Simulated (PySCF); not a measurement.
Someone meant to run HF/def2-TZVP, IEF-PCM(water) in PySCF on P (SMILES [P-]), charge -1, triplet.

PySCF was given this input:
```python
from pyscf import gto, scf, solvent

mol = gto.Mole()
mol.atom = '''
    P     0.000000    0.000000    0.000000
'''
mol.basis = 'def2-tzvp'
mol.charge = -1
mol.spin = 2
mol.verbose = 3
mol.build()

mf = scf.UHF(mol)
mf = mf.PCM()
mf.with_solvent.method = 'IEF-PCM'
mf.with_solvent.eps = 'water'
mf.kernel()
```

The log (banner, timings and long lists left out):

```
WARN: PCM is an experimental feature. It is still in testing.
Features and APIs may be changed in the future.

Traceback (most recent call last):
  File "input.py", line 17, in <module>
  File "<string>", line 2, in kernel
  File "site-packages/pyscf/scf/hf.py", line 2099, in scf
  File "site-packages/pyscf/scf/hf.py", line 132, in kernel
  File "site-packages/pyscf/solvent/_attach_solvent.py", line 88, in get_veff
  File "site-packages/pyscf/solvent/ddcosmo.py", line 764, in kernel
  File "site-packages/pyscf/solvent/pcm.py", line 470, in _get_vind
  File "site-packages/pyscf/solvent/pcm.py", line 433, in build
TypeError: unsupported operand type(s) for -: 'str' and 'float'
```

Problem. Diagnose this run.

Solution. Eps was given the solvent's name. The run stops with an error: `TypeError: unsupported operand type(s) for -: 'str' and 'float'`. Mend: 78.3553.
```diff
 mf.with_solvent.method = 'IEF-PCM'
-mf.with_solvent.eps = 'water'
+mf.with_solvent.eps = 78.3553
 mf.kernel()
```
The mended run converges to -340.79597 Eh.
